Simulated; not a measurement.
`CCC[AsH2]` at its PBE0-D4/def2-TZVP geometry, where that method's forces vanish. The species carries charge 0 and has multiplicity 1.

```xyz
13

C     0.3468    1.7466   -0.2615
C    -0.3101    0.4379    0.1497
C     0.5126   -0.7761   -0.2407
As   -0.2426   -2.5366    0.2392
H     0.4908    1.7920   -1.3445
H    -0.2616    2.6060    0.0300
H     1.3286    1.8590    0.2070
H    -1.3032    0.3634   -0.3055
H    -0.4741    0.4304    1.2323
H     1.5048   -0.7387    0.2198
H     0.6765   -0.8043   -1.3225
H    -1.6486   -2.2323   -0.2683
H    -0.6199   -2.1472    1.6650
```

Task: What forces (eV/Å) does ωB97M-V/def2-TZVPP give on these atoms? (Estimate.)

Result: The calculation gave: 
```
C1   0.078  0.181 -0.050
C2  -0.204 -0.011  0.110
C3   0.138 -0.175 -0.067
As4 -0.127  0.089  0.063
H5  -0.010 -0.009  0.076
H6   0.051 -0.064 -0.025
H7  -0.069 -0.014 -0.032
H8   0.071  0.001  0.029
H9   0.014 -0.004 -0.075
H10 -0.068  0.020 -0.037
H11 -0.008  0.025  0.076
H12  0.103 -0.017  0.032
H13  0.032 -0.023 -0.102
```

Wall times of runs on this molecule (13 atoms): PBE0-D4/def2-TZVPP single point, 1.2 s; B97M-V/def2-TZVPP single point, 2.8 s; PBE0-D4/def2-TZVP relaxation, 7 s; PBE0-D4/def2-TZVP vibrational analysis, 70 s. They ran on 4 threads of AMD EPYC 9R45. The hosts were shared with other jobs. The program was a development build.
